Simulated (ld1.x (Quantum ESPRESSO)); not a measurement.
# Logarithmic derivatives: californium, PAW

ld1.x (Quantum ESPRESSO) 7.5 input, shortened:

```
&input
   title='Cf', zed=98., rel=1, dft='PBE', iswitch=3,
   config='[Rn] 5f10 6d0 7s1 7p0'
 /
 &inputp
   pseudotype=3, lpaw=.true., tm=.true., lloc=-2, rcloc=1.05,
   nlcc=.true., new_core_ps=.true.,
   which_augfun='GAUSS', rmatch_augfun=0.85
 /
8
7S  1  0   1.00   0.00  3.05  3.35  0.0
7S  1  0   0.00  -0.35  3.05  3.35  0.0
6P  2  1   6.00   0.00  2.35  2.95  0.0
7P  3  1   0.00   0.00  2.35  2.95  0.0
6D  3  2   0.00   0.00  3.40  4.45  0.0
6D  3  2   0.00   1.85  3.40  4.45  0.0
5F  4  3  10.00   0.00  0.90  1.10  0.0
5F  4  3   0.00   3.80  0.90  1.10  0.0
 &test
   configts(1)='5f10 6p6 6d0 7s1 7p0'
 /
```

The phase is arctan(r·u′/u) with u = r·R(r), unwrapped; energies in Ry, scanned from -4 to 5 Ry. A pole is an energy at which the radial function vanishes at the test radius. The pseudo phase is shifted by a multiple of π to meet the all-electron one at the reference energy, and phase errors are pseudo minus all-electron; the curves can meet again beyond the range given. Levels narrower than the energy grid can be missing from the lists of poles.

```csv
channel,radius (bohr),reference energy (Ry),"poles, all-electron","poles, pseudo",unbroken range about the reference energy with phases within 0.05 rad,phase error 1 Ry above the reference energy (rad)
s,4.87,-0.69,"-0.47, 1.81","-0.47, 1.80, 4.91",below 2.9,-0.001
p,4.87,-0.38,"0.20, 2.78","0.46, 4.65",below 0.1,+0.109
d,4.87,-0.47,"-0.37, 1.34, 4.24","-0.37, 0.97, 1.42, 4.58",below -0.1,-0.277
f,4.87,-0.79,"0.94, 3.14","0.94, 3.14",the whole range,+0.000
```

The ghost test of this file was not conclusive. Its overlap operator is not positive definite in a basis up to 400 Ry (lowest eigenvalue s -0.43, p -0.66), so the file is unfit for use: the generalised eigenproblem breaks down once the basis is large enough, and its test numbers describe a broken file.

Phases in the p channel:

```csv
E (Ry),all-electron,pseudo
-4.00,1.460,1.460
-3.52,1.452,1.452
-3.04,1.440,1.440
-2.56,1.425,1.425
-2.08,1.407,1.407
-1.60,1.370,1.371
-1.12,1.295,1.300
-0.64,0.979,0.997
-0.16,-1.298,-1.270
0.32,-1.612,-1.541
0.80,-1.780,-1.628
1.28,-2.662,-1.705
1.76,-4.464,-1.843
2.24,-4.637,-2.585
2.72,-4.706,-4.336
3.20,-4.758,-4.565
3.68,-4.824,-4.641
4.16,-4.999,-4.682
4.64,-7.085,-4.712
```

Time and hardware: the run behind this took 1.5 s of wall time on one thread (processor not recorded).
